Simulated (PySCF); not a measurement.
## Atomic charges by several schemes

Species: C6H6O3.
Z-matrix (Å and degrees, PBE0-D3(BJ)/def2-SVP geometry), rows numbered from 1:
```
C 
O   1  1.4155
C   2  1.3346  1  115.52
O   3  1.2062  2  124.34  1    -0.50
C   3  1.4655  2  112.50  1   179.41
C   5  1.3701  3  129.42  2  -178.72
C   6  1.4222  5  105.96  3   179.73
C   7  1.3681  6  105.69  5    -0.10
O   8  1.3399  7  110.83  6     0.06
H   1  1.1001  2  110.93  3    61.00
H   1  1.1002  2  110.90  3   -59.29
H   1  1.0961  2  106.27  3  -179.13
H   6  1.0871  5  125.30  3    -0.33
H   7  1.0875  6  127.74  5   179.98
H   8  1.0873  7  132.96  6   179.97
```

Density: PBE0/pcSseg-1 (PySCF); schemes: Mulliken, IAO, Hirshfeld and ESP-fitted. Isolated species at its PBE0-D3(BJ)/def2-SVP geometry (one conformer only).

Question: At which atom do the 4 schemes differ most?

Answer: At C3: from +0.192 (Hirshfeld) to +0.810 e (ESP-fitted), 0.618 e apart.

Question: Which atoms carry the lowest charge in the Mulliken, IAO, Hirshfeld and ESP-fitted schemes?

Answer: The schemes don't all agree: Mulliken O2 (-0.462); IAO O4 (-0.475); Hirshfeld O4 (-0.264); ESP-fitted O4 (-0.576).

Question: For which atoms does the sign change between the 4 schemes (beyond +0.03 e in one, beyond −0.03 e in another)?

Answer: C5. Atomic charges aren't observables, and each scheme defines them in its own way.

Question: Tabulate the Mulliken, IAO, Hirshfeld and ESP-fitted charges.

Answer: In e:

```json
{"atom": "C1", "environment": "methoxy carbon", "Mulliken": "-0.033", "IAO": "-0.208", "Hirshfeld": "-0.033", "ESP-fitted": "-0.188"}
{"atom": "O2", "environment": "ester single-bonded oxygen", "Mulliken": "-0.462", "IAO": "-0.329", "Hirshfeld": "-0.104", "ESP-fitted": "-0.321"}
{"atom": "C3", "environment": "ester carbonyl carbon", "Mulliken": "+0.541", "IAO": "+0.504", "Hirshfeld": "+0.192", "ESP-fitted": "+0.810"}
{"atom": "O4", "environment": "ester carbonyl oxygen", "Mulliken": "-0.416", "IAO": "-0.475", "Hirshfeld": "-0.264", "ESP-fitted": "-0.576"}
{"atom": "C5", "environment": "substituted aromatic carbon", "Mulliken": "+0.127", "IAO": "+0.094", "Hirshfeld": "+0.031", "ESP-fitted": "-0.113"}
{"atom": "C6", "environment": "aromatic CH carbon", "Mulliken": "-0.097", "IAO": "-0.175", "Hirshfeld": "-0.062", "ESP-fitted": "-0.068"}
{"atom": "C7", "environment": "aromatic CH carbon", "Mulliken": "-0.156", "IAO": "-0.219", "Hirshfeld": "-0.082", "ESP-fitted": "-0.331"}
{"atom": "C8", "environment": "aromatic CH next to a ring oxygen", "Mulliken": "+0.165", "IAO": "+0.029", "Hirshfeld": "+0.025", "ESP-fitted": "+0.079"}
{"atom": "O9", "environment": "furan-type oxygen", "Mulliken": "-0.358", "IAO": "-0.212", "Hirshfeld": "-0.055", "ESP-fitted": "-0.181"}
{"atom": "H10", "environment": "methyl hydrogen", "Mulliken": "+0.121", "IAO": "+0.150", "Hirshfeld": "+0.048", "ESP-fitted": "+0.123"}
{"atom": "H11", "environment": "methyl hydrogen", "Mulliken": "+0.121", "IAO": "+0.150", "Hirshfeld": "+0.048", "ESP-fitted": "+0.123"}
{"atom": "H12", "environment": "methyl hydrogen", "Mulliken": "+0.132", "IAO": "+0.162", "Hirshfeld": "+0.056", "ESP-fitted": "+0.132"}
{"atom": "H13", "environment": "aromatic hydrogen", "Mulliken": "+0.098", "IAO": "+0.183", "Hirshfeld": "+0.068", "ESP-fitted": "+0.158"}
{"atom": "H14", "environment": "aromatic hydrogen", "Mulliken": "+0.107", "IAO": "+0.170", "Hirshfeld": "+0.062", "ESP-fitted": "+0.200"}
{"atom": "H15", "environment": "aromatic hydrogen", "Mulliken": "+0.108", "IAO": "+0.177", "Hirshfeld": "+0.071", "ESP-fitted": "+0.151"}
```

Mean size of the charges over all atoms: ESP-fitted 0.237 e, IAO 0.216 e, Mulliken 0.203 e, Hirshfeld 0.080 e. Each set sums to the total charge, 0, to within 0.001 e. The IAO scheme counts the electrons in orthogonalised intrinsic atomic orbitals, a minimal basis polarised so that it spans the occupied orbitals exactly. The Mulliken scheme counts on each atom the diagonal of the density matrix times the overlap matrix over that atom's basis functions.

Question: How many electrons does the Hirshfeld scheme count on C1?

Answer: Z − q = 6 − (-0.033) = 6.033.

Question: How closely do the schemes follow one another over all atoms?

Answer: Correlation coefficient and root-mean-square difference: IAO with Hirshfeld 0.97, 0.153 e; IAO with ESP-fitted 0.95, 0.109 e; Hirshfeld with ESP-fitted 0.94, 0.216 e; Mulliken with IAO 0.94, 0.091 e; Mulliken with Hirshfeld 0.90, 0.167 e; Mulliken with ESP-fitted 0.90, 0.138 e.

Time and hardware: the PBE0/pcSseg-1 NMR shielding run behind this (15 atoms in its input) took 24 s of wall time on one thread (processor not recorded).
